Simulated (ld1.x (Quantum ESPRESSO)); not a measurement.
## ruthenium PAW: all-electron and pseudo phase curves

```
Element                 : ruthenium
Generator               : ld1.x (Quantum ESPRESSO) 7.5
Type                    : PAW
Functional              : PBEsol
Relativity              : scalar-relativistic
Frozen core             : [Ar] 3d10
Valence charge          : 16
Reference configuration : 4s2 4p6 4d7 5s1 5p0
Partial waves           : 4s (bound): rcut 1.50, rcutus 1.75 bohr; 5s (bound): rcut 1.50, rcutus 1.75 bohr; 4p (bound): rcut 1.50, rcutus 2.05 bohr; 5p (bound, empty): rcut 1.50, rcutus 2.05 bohr; 4d (bound): rcut 1.00, rcutus 1.40 bohr; 4d channel at 2.6 Ry: rcut 1.00, rcutus 1.40 bohr
Local potential         : all-electron potential smoothed inside 1.10 bohr (lloc = -2)
Core correction         : Bessel-smoothed model core, default radius (core density twice the valence density)
Augmentation charge     : PSQ, inside the norm-conserving radii
```

The phase is arctan(r·u′/u) with u = r·R(r), unwrapped; energies in Ry, scanned from -8 to 5 Ry. A pole is an energy at which the radial function vanishes at the test radius. The pseudo phase is shifted by a multiple of π to meet the all-electron one at the reference energy, and phase errors are pseudo minus all-electron; the curves can meet again beyond the range given. Levels narrower than the energy grid can be missing from the lists of poles.

| channel | radius (bohr) | reference energy (Ry) | poles, all-electron | poles, pseudo | unbroken range about the reference energy with phases within 0.05 rad | phase error 1 Ry above the reference energy (rad) |
| --- | --- | --- | --- | --- | --- | --- |
| s | 2.25 | -0.31 | -5.52, 4.43 | -5.52, 4.28 | the whole range | -0.001 |
| p | 2.25 | -0.06 | -3.22 | -6.87, -3.22 | -6.4 to 1.3 | -0.015 |
| d | 2.25 | -0.38 | 0.36 | 0.36 | the whole range | +0.000 |

The ghost test of this file was not conclusive. Its overlap operator is not positive definite in a basis up to 400 Ry (lowest eigenvalue p -0.23), so the file is unfit for use: the generalised eigenproblem breaks down once the basis is large enough, and its test numbers describe a broken file.

Phases in the d channel:

```json
{"E (Ry)": "-8.00", "all-electron": "1.412", "pseudo": "1.412"}
{"E (Ry)": "-7.52", "all-electron": "1.407", "pseudo": "1.407"}
{"E (Ry)": "-7.04", "all-electron": "1.401", "pseudo": "1.401"}
{"E (Ry)": "-6.56", "all-electron": "1.395", "pseudo": "1.395"}
{"E (Ry)": "-6.08", "all-electron": "1.388", "pseudo": "1.388"}
{"E (Ry)": "-5.60", "all-electron": "1.380", "pseudo": "1.380"}
{"E (Ry)": "-5.12", "all-electron": "1.370", "pseudo": "1.370"}
{"E (Ry)": "-4.64", "all-electron": "1.359", "pseudo": "1.359"}
{"E (Ry)": "-4.16", "all-electron": "1.346", "pseudo": "1.346"}
{"E (Ry)": "-3.68", "all-electron": "1.329", "pseudo": "1.329"}
{"E (Ry)": "-3.20", "all-electron": "1.308", "pseudo": "1.308"}
{"E (Ry)": "-2.72", "all-electron": "1.280", "pseudo": "1.279"}
{"E (Ry)": "-2.24", "all-electron": "1.238", "pseudo": "1.237"}
{"E (Ry)": "-1.76", "all-electron": "1.167", "pseudo": "1.167"}
{"E (Ry)": "-1.28", "all-electron": "1.015", "pseudo": "1.015"}
{"E (Ry)": "-0.80", "all-electron": "0.456", "pseudo": "0.456"}
{"E (Ry)": "-0.32", "all-electron": "-1.070", "pseudo": "-1.070"}
{"E (Ry)": "0.16", "all-electron": "-1.499", "pseudo": "-1.499"}
{"E (Ry)": "0.64", "all-electron": "-1.641", "pseudo": "-1.641"}
{"E (Ry)": "1.12", "all-electron": "-1.726", "pseudo": "-1.726"}
{"E (Ry)": "1.60", "all-electron": "-1.799", "pseudo": "-1.799"}
{"E (Ry)": "2.08", "all-electron": "-1.880", "pseudo": "-1.880"}
{"E (Ry)": "2.56", "all-electron": "-1.991", "pseudo": "-1.991"}
{"E (Ry)": "3.04", "all-electron": "-2.174", "pseudo": "-2.174"}
{"E (Ry)": "3.52", "all-electron": "-2.542", "pseudo": "-2.542"}
{"E (Ry)": "4.00", "all-electron": "-3.260", "pseudo": "-3.261"}
{"E (Ry)": "4.48", "all-electron": "-3.926", "pseudo": "-3.927"}
{"E (Ry)": "4.96", "all-electron": "-4.249", "pseudo": "-4.250"}
```

The run behind this took 1.8 s on one thread (processor not recorded).
